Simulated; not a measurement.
Consider the redistribution: `[OH][GeH2][NH][SiH](O)O` + `CBC=O` → `O[SiH2][NH][GeH2][OH]` + `CB(O)C=O`.

Program: an electronic-structure code. Geometries: PBE0-D4/def2-TZVP. ΔE: electronic, gas phase. CBS: MP2 limit from def2 TZ/QZ plus the TZ coupled-cluster correction, frozen cores. DFT in def2-TZVPP. For Ge outer-core shells are correlated without core-valence functions, which leaves a few kJ/mol of doubt a bond. Scalar relativity is left out up to krypton. Each species was taken in one conformer, which may not be the lowest.

(1) Is it downhill or uphill in electronic energy at CCSD(T)/CBS, and by how much? (Best estimate.)

(2) What do these levels give: r2SCAN-D4, PBE0-D4, PBE, r2SCAN, MP2/def2-TZVPP, CCSD/CBS(def2)? (An estimate is asked.)

Largest T1 diagnostic among the species: 0.016.

Answers

(1) Computed: Downhill: ΔE = -30.3 kJ/mol.

(2) Computed: r2SCAN-D4 -27.6, PBE0-D4 -33.5, PBE -35.7, r2SCAN -27.9, MP2/def2-TZVPP -30.8, CCSD/CBS(def2) -28.5 kJ/mol.

In def2-TZVPP, CCSD(T) changes the Hartree–Fock value by −10.3 kJ/mol (the triples alone add −1.8 kJ/mol) and MP2 changes it by −8.0 kJ/mol.

Wall-clock times of runs on species here: PBE0-D4/def2-TZVP vibrational analysis (2 runs), 2.6 to 5.1 min each. They ran on 2 threads of AMD EPYC 7571 or Arm Neoverse V2. Shared hosts; development build.
